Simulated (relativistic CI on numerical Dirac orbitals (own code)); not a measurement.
**Es²⁺: O4,5 absorption edge**

Computed with this model: Dirac-Coulomb-Breit CI, orbitals from a KLI potential per configuration, model QED (radiative potential, 1s self-energy scaled to tabulated hydrogen-like ionisation energies), valence Slater integrals scaled by 0.8, multiplet model of core-to-valence dipole absorption; configurations [Rn] 5f11 → [Xe] 4f14 5d9 5f12 6s2 6p6; 300 K; Lorentzian 1 eV and Gaussian 0.3 eV FWHM. Energies are those of the free ion, without screening or charge transfer. The branching ratio is the share of the lower-energy edge in the whole absorption, uncertain by about 0.02 where the edges overlap. S is read from ⟨S²⟩ = S(S + 1).

Field parameters in Wybourne normalisation; cubic f-shell fields have B⁴₄ = √(5/14) B⁴₀ and B⁶₄ = −√(7/2) B⁶₀. The field is a parameter set, without covalency.

free ion: ground-state S = 1.42, centroid 134.09 eV. Peaks (eV, height): 127.5 (15), 129.5 (78), 133.2 (65), 135.5 (88), 138.0 (100).

Oh, B40 = 4290, B60 = 1160 cm⁻¹: ground-state S = 1.43, centroid 134.12 eV. Peaks (eV, height): 127.5 (16), 129.5 (80), 130.5 (61), 133.2 (69), 135.8 (90), 138.0 (100).

Strongest unbroadened transitions for Oh, B40 = 4290, B60 = 1160 cm⁻¹:

```tsv
Energy (eV)	Relative strength
129.53	18.3
129.55	73.0
129.57	42.1
130.55	19.8
130.64	16.3
130.65	18.4
132.97	16.2
133.24	19.7
133.26	21.1
133.28	39.3
135.60	22.1
135.62	100.0
135.66	26.2
138.01	65.8
138.03	30.4
138.06	23.8
138.08	24.3
138.14	49.5
```
